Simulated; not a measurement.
Kinetic energies: the exact non-interacting value of the Kohn-Sham orbitals and orbital-free approximations, in hartree. Species: Ba+ [Xe] 6s1; Ar [Ar]; Ca+ [Ar] 4s1. Method: non-relativistic Kohn-Sham, exchange-only B88, spin-polarised, spherical densities, point nucleus; computed with a radial shooting solver on a logarithmic mesh with Libxc functionals. Every spin shell is full or empty, so the densities are truly spherical. Functionals are evaluated on that one density, not self-consistently.

exact: Ba+ 7883.40; Ar 526.800; Ca+ 676.558
Thomas-Fermi: Ba+ 7477.1; Ar 489.62; Ca+ 629.56
von Weizsacker: Ba+ 3157.2; Ar 307.76; Ca+ 383.44
TF + vW/5: Ba+ 8108.6; Ar 551.18; Ca+ 706.25
APBEK: Ba+ 7889.8; Ar 528.26; Ca+ 677.90
Perdew 92: Ba+ 7828.6; Ar 523.89; Ca+ 672.25
LKT: Ba+ 9329.1; Ar 680.06; Ca+ 865.57
PG1: Ba+ 9016.4; Ar 650.31; Ca+ 828.36
DePristo-Kress: Ba+ 7872.2; Ar 527.22; Ca+ 676.67
Ernzerhof: Ba+ 7848.3; Ar 526.78; Ca+ 675.73

Timing: 3 timed runs behind this needed 0.19 to 0.33 s of wall time each, on one thread (processor not recorded).
